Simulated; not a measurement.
# Nudged elastic band run: Si₁₆BH₇

Input file:

```yaml
crystal:
  lattice:
    - [7.67918, 0.0, 0.0]
    - [3.83959, 6.650365, 0.0]
    - [0.0, 0.0, 16.418765]
  atoms:
    - { symbol: H, position: [0.1666667, 0.1666667, 0.0609059] }
    - { symbol: H, position: [0.6666667, 0.1666667, 0.0609059] }
    - { symbol: H, position: [0.1666667, 0.6666667, 0.0609059] }
    - { symbol: H, position: [0.6666667, 0.6666667, 0.0609059] }
    - { symbol: Si, position: [0.1666667, 0.1666667, 0.1522648] }
    - { symbol: Si, position: [0.6666667, 0.1666667, 0.1522648] }
    - { symbol: Si, position: [0.1666667, 0.6666667, 0.1522648] }
    - { symbol: Si, position: [0.6666667, 0.6666667, 0.1522648] }
    - { symbol: Si, position: [-0.16222959, 0.33737453, 0.20413973] }
    - { symbol: Si, position: [0.33165598, 0.3316566, 0.19740962] }
    - { symbol: Si, position: [-0.16813858, 0.83188834, 0.19692363] }
    - { symbol: Si, position: [0.33736236, 0.8378059, 0.20407411] }
    - { symbol: Si, position: [-0.24133264, 0.26674209, 0.37336448] }
    - { symbol: Si, position: [0.28382814, 0.28369588, 0.33421829] }
    - { symbol: Si, position: [-0.21712789, 0.7832436, 0.33344595] }
    - { symbol: Si, position: [0.26657595, 0.7582939, 0.37366775] }
    - { symbol: Si, position: [-0.07083846, -0.07030786, 0.41688688] }
    - { symbol: Si, position: [0.42906003, -0.07141962, 0.33692665] }
    - { symbol: Si, position: [-0.07122044, 0.42950219, 0.33703449] }
    - { symbol: Si, position: [0.43014864, 0.42991119, 0.42016671] }
    - { symbol: B, position: [0.91669922, 0.92381948, 0.54072857] }
    - { symbol: H, position: [1.00110004, 1.01058008, 0.56590716] }
    - { symbol: H, position: [0.73519024, 1.01049946, 0.55112271] }
    - { symbol: H, position: [1.00313942, 0.74314582, 0.5531119] }
basis:
  ecutwfc: 420.0
kpoints:
  mp_grid: { grid: [2, 2, 1] }
hamiltonian:
  xc: pbe
  pseudopotentials: { kind: paw, paw: { folder: soft_1 } }
scf:
  occupations: { method: gaussian, width: 0.02 }
  lower_state_search: "off"
neb:
  images: 5
  f_tol: 0.03
  initial_path: idpp
  max_iterations: 29
  constraints: [{ sites: [0, 1, 2, 3, 4, 5, 6, 7] }]
  final_atoms:
    - { symbol: H, position: [0.16666666, 0.16666666, 0.06090592] }
    - { symbol: H, position: [0.66666664, 0.16666666, 0.06090592] }
    - { symbol: H, position: [0.16666666, 0.66666663, 0.06090592] }
    - { symbol: H, position: [0.66666664, 0.66666663, 0.06090592] }
    - { symbol: Si, position: [0.16666666, 0.16666666, 0.1522648] }
    - { symbol: Si, position: [0.66666664, 0.16666666, 0.1522648] }
    - { symbol: Si, position: [0.16666666, 0.66666663, 0.1522648] }
    - { symbol: Si, position: [0.66666664, 0.66666663, 0.1522648] }
    - { symbol: Si, position: [-0.16779631, 0.33308998, 0.19806606] }
    - { symbol: Si, position: [0.33284465, 0.33280319, 0.19764019] }
    - { symbol: Si, position: [-0.1653329, 0.83316456, 0.19855004] }
    - { symbol: Si, position: [0.33497133, 0.8346046, 0.20299584] }
    - { symbol: Si, position: [-0.19328378, 0.32571945, 0.3397891] }
    - { symbol: Si, position: [0.33532715, 0.32273317, 0.34042719] }
    - { symbol: Si, position: [-0.17181733, 0.79748034, 0.34182416] }
    - { symbol: Si, position: [0.32305964, 0.78542682, 0.35070525] }
    - { symbol: Si, position: [-0.01518285, -0.00234503, 0.38863898] }
    - { symbol: Si, position: [0.48184139, -0.02568346, 0.35514085] }
    - { symbol: Si, position: [0.00223371, 0.46140681, 0.3856446] }
    - { symbol: Si, position: [0.49886417, 0.46661359, 0.41509021] }
    - { symbol: B, position: [0.81426273, 0.94747936, 0.46107755] }
    - { symbol: H, position: [1.00476923, 0.46646943, 0.47690818] }
    - { symbol: H, position: [0.65152137, 1.09966548, 0.46915954] }
    - { symbol: H, position: [0.86399758, 0.80660679, 0.50547214] }
  order_check: true
```

Command:

```bash
$ dft run input.yaml --threads 1 --pin off --max-ram 3072MiB --backend cpu --events-out ev --progress --plain --runs-dir out
```

Output, in part (warnings, iteration lines):

```
NEB end point (image 0): max|allowed force component| = 2.006e-2 eV/Å (the criterion of neb.relax_end_points is 1.000e-2)
NEB end point (image 6): max|allowed force component| = 1.952e-2 eV/Å (the criterion of neb.relax_end_points is 1.000e-2)
NEB iter   1: max|band force component| = 2.538e0 eV/Å  barrier→ = 3.8641 eV  barrier← = 4.4739 eV  Δτ_max = 0.2000 Å  (85 SCF iters)
NEB iter   2: max|band force component| = 1.986e0 eV/Å  barrier→ = 3.1961 eV  barrier← = 3.8058 eV  Δτ_max = 0.2000 Å  (48 SCF iters)
NEB iter   3: max|band force component| = 3.876e0 eV/Å  barrier→ = 2.9642 eV  barrier← = 3.5739 eV  Δτ_max = 0.1026 Å  (44 SCF iters)
NEB iter   4: max|band force component| = 1.681e0 eV/Å  barrier→ = 2.8364 eV  barrier← = 3.4461 eV  Δτ_max = 0.2000 Å  (42 SCF iters)
NEB iter   5: max|band force component| = 2.787e0 eV/Å  barrier→ = 2.5332 eV  barrier← = 3.1429 eV  Δτ_max = 0.1033 Å  (41 SCF iters)
NEB iter   6: max|band force component| = 8.974e-1 eV/Å  barrier→ = 2.2995 eV  barrier← = 2.9092 eV  Δτ_max = 0.2000 Å  (38 SCF iters)
NEB iter   7: max|band force component| = 9.237e-1 eV/Å  barrier→ = 1.8249 eV  barrier← = 2.4346 eV  Δτ_max = 0.2000 Å  (39 SCF iters)
NEB iter   8: max|band force component| = 8.174e-1 eV/Å  barrier→ = 1.3651 eV  barrier← = 1.9748 eV  Δτ_max = 0.2000 Å  (42 SCF iters)
[... lines left out ...]
NEB iter  29: max|band force component| = 4.411e-1 eV/Å  barrier→ = 0.2087 eV  barrier← = 0.8184 eV  CI = image 3  Δτ_max = 0.1015 Å  (34 SCF iters)
Error: NEB band did not converge after 29 iterations: max|band force component| = 4.41e-1 eV/Å (threshold 3.0e-2); raise `neb.max_iterations` in a new run, which can start from the last band evaluated (`neb.initial_path`, with `crystal.atoms` and `neb.final_atoms` set to its first and last images), …
```

The run ended unconverged. The band didn't meet its force threshold, so its energies are provisional: the largest band force was still 0.44 eV/Å, and over the last iterations the top stayed at 0.21 eV. Neighbouring images lie up to 2.4 Å apart, so the band is torn or far too coarse. Limits of this set-up: thin slab, slab without dipole correction, no dispersion correction for a molecule that may bind weakly.

Final band (atoms are numbered from 1 in the order of the input):

```
image  path coordinate (Å)  energy (eV)  Si9–Si19 (Å)  Si12–Si18 (Å)  B21–H22 (Å)
    0                 0.00        0.000          2.50           2.50         1.21
    1                 2.25        0.045          2.48           2.49         1.22
    2                 4.51        0.000          2.49           2.50         1.22
    3                 6.76        0.209          3.02           2.61         1.27
    4                 9.12       -0.378          3.62           2.79         3.39
    5                11.48       -0.423          3.69           3.06         3.39
    6                13.84       -0.610          3.67           3.14         3.23
```

The run took 29 min on 1 thread of Arm Neoverse V1, with other jobs on the host, peak memory 1.3 GiB.
